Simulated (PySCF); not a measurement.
Geometry (Å), X unknown:
| atom | x | y | z |
| --- | --- | --- | --- |
| C1 | -0.03 | 1.74 | -0.63 |
| X2 | 0.13 | 0.14 | 0.48 |
| C3 | 1.52 | -1.03 | -0.25 |
| C4 | -1.58 | -0.81 | 0.54 |
| H5 | 0.91 | 2.32 | -0.63 |
| H6 | -0.27 | 1.46 | -1.67 |
| H7 | -0.84 | 2.40 | -0.26 |
| H8 | 0.53 | 0.56 | 1.92 |
| H9 | 1.62 | -1.94 | 0.36 |
| H10 | 1.26 | -1.33 | -1.27 |
| H11 | 2.49 | -0.52 | -0.27 |
| H12 | -1.88 | -1.11 | -0.47 |
| H13 | -2.37 | -0.16 | 0.95 |
| H14 | -1.51 | -1.71 | 1.17 |

Total charge 0, multiplicity 1, PBE0-D3(BJ)/def2-SVP geometry.

GIAO shieldings of the other atoms, PBE, x2c-TZVPall-2c with free s on X and pcSseg-1 elsewhere, two-component X2C with screened spin–orbit coupling, gas phase (PySCF).

```csv
atoms,spin-free (ppm),with spin–orbit (ppm)
C1/C3/C4,179.5,181.2
H5/H6/H7/H9/H10/H11/H12/H13/H14,30.89,30.84
H8,26.58,26.68
```

The difference holds spin–orbit coupling.

What is X, and roughly what is its own shielding with spin–orbit coupling?

## Answers

X is germanium (Ge); σ = 1532 ppm at X2. The compound is SMILES [CH3][GeH]([CH3])[CH3], C₃H₁₀Ge.

Run times: of two timed runs behind this (inputs of 14 atoms), the shorter needed 14 s of wall time and the longer 30 s, on one thread of Arm Neoverse V1. The hosts were shared with other jobs, which can slow a run.
